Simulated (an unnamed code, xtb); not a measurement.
Bond length: GFN2-xTB against PBE0 for 6 species with C–Si bonds (Å; each level at its own relaxed geometries; xtb for GFN2-xTB; the unnamed code for the rest; where no basis is named, def2-TZVP; DFT functionals carry a dispersion term only where D3 is named).

| species | quantity | GFN2-xTB |
|---|---|---|
| C2H10Si2 (SMILES CC[SiH2][SiH3]), singlet | mean C–Si bond | 1.908 |
| CH4Cl2Si (SMILES [SiH3]C(Cl)Cl), singlet | mean C–Si bond | 1.927 |
| CH7FSi2, F[SiH2]C[SiH3] (Cs), singlet | mean C–Si bond | 1.894 |
| CH6Cl2Si2 (SMILES [SiH3][C@H](Cl)[SiH2]Cl), singlet | mean C–Si bond | 1.911 |
| C2H4OSi2, bonds 1 C–C, 2 C–H, 2 C–Si, 2 H–Si, 2 O–Si (Cs), singlet | mean C–Si bond | 1.905 |
| C2H5ClSi (SMILES C=C([SiH3])Cl), singlet | mean C–Si bond | 1.894 |

Task: Predict the sign and size of the difference between GFN2-xTB and PBE0 for these rows.

Result: Over these rows GFN2-xTB lies above PBE0 in 6 and below it in 0. Mean signed difference +0.025 Å (median +0.026), mean absolute 0.025 Å. Range: +0.014 (C2H4OSi2, bonds 1 C–C, 2 C–H, 2 C–Si, 2 H–Si, 2 O–Si (Cs), singlet) to +0.029 (CH7FSi2, F[SiH2]C[SiH3] (Cs), singlet); nearest: C2H4OSi2, bonds 1 C–C, 2 C–H, 2 C–Si, 2 H–Si, 2 O–Si (Cs), singlet.

```csv
species,quantity,GFN2-xTB,PBE,PBE0,GFN2-xTB − PBE0
"C2H4OSi2, bonds 1 C–C, 2 C–H, 2 C–Si, 2 H–Si, 2 O–Si (Cs), singlet",mean C–Si bond,1.905,1.903,1.891,+0.014
"C2H10Si2 (SMILES CC[SiH2][SiH3]), singlet",mean C–Si bond,1.908,1.898,1.885,+0.023
"C2H5ClSi (SMILES C=C([SiH3])Cl), singlet",mean C–Si bond,1.894,1.880,1.871,+0.023
"CH4Cl2Si (SMILES [SiH3]C(Cl)Cl), singlet",mean C–Si bond,1.927,1.909,1.898,+0.028
"CH7FSi2, F[SiH2]C[SiH3] (Cs), singlet",mean C–Si bond,1.894,1.877,1.865,+0.029
"CH6Cl2Si2 (SMILES [SiH3][C@H](Cl)[SiH2]Cl), singlet",mean C–Si bond,1.911,1.893,1.882,+0.029
```

PBE0 is itself an approximate functional, so these are differences between two approximations. How the rows were picked: each rests on the lowest structure that PBE0 found for a species, here main-group singlets alone whose bonds of this kind lie within 0.06 Å of each other, and only if it has the bonds drawn (isomer and cluster sets apart). 59 such values of this class stand on points that pass the checks (modes over 15 cm⁻¹, clear bonding, no singlet with degenerate open orbitals and, where defined, T1 under 0.022 for singlets or 0.03 for open shells and <S²> within 0.1 of the pure value); species with a large T1 in CCSD(T) are not taken. For 47 of them GFN2-xTB reaches like points (same bonds, angles within 12°, torsions within 30°, angle sums at three-coordinate atoms within 8°) that pass too; the other 12 are left out, so the spread may be understated. These 6, one a species, are a random draw from those not tabulated elsewhere. Differences are taken before rounding.
